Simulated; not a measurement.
Two isomers of C7H12: A = `CC1=CCCCC1`, B = `C#CCCCCC`.

Computed with an electronic-structure code on PBE0-D4/def2-TZVP structures; ΔE is electronic, products minus reactants. CCSD(T)/CBS is the MP2 limit (def2-TZVPP, def2-QZVPP) plus CCSD(T) − MP2 in def2-TZVPP, frozen cores. Functionals use def2-TZVPP. B3LYP here is the variant with VWN-RPA as its local correlation; programs differ in this. One conformer a species, not always the lowest.

Which isomer does CCSD(T)/CBS put lower? Give the gap. (An estimate is asked.)

The program gave: A, by 35.7 kcal/mol.

Give E(B) − E(A) in kcal/mol with HF/def2-TZVPP, PBE0-D4, B3LYP-D4, B3LYP, ωB97M-V, CCSD(T)/def2-TZVPP, CCSD/def2-TZVPP. (Estimate.)

The program gave: HF/def2-TZVPP 32.8, PBE0-D4 41.7, B3LYP-D4 36.1, B3LYP 33.9, ωB97M-V 37.0, CCSD(T)/def2-TZVPP 35.9, CCSD/def2-TZVPP 35.8. None reverses the order clearly.

Largest T1 diagnostic: 0.010.

The D4 term adds +2.2 kcal/mol with B3LYP and +1.1 kcal/mol with PBE0; it sums over pairs of atoms, weighted by their polarisabilities, and B3LYP, whose exchange is more repulsive, gets the larger term. In def2-TZVPP, CCSD(T) changes the Hartree–Fock value by +3.1 kcal/mol (the triples alone add +0.2 kcal/mol) and MP2 changes it by +2.8 kcal/mol.

Wall-clock times of runs on species here (19 atoms): PBE0-D4/def2-TZVPP single point (2 runs), 9.5 to 11 s each; CCSD(T)/def2-TZVPP single point (2 runs), 17 to 40 s each. They ran on one NVIDIA H100 GPU, with 2 threads of AMD EPYC 7R13. The hosts and some GPUs were shared, so the times are rough. The program was a development build.
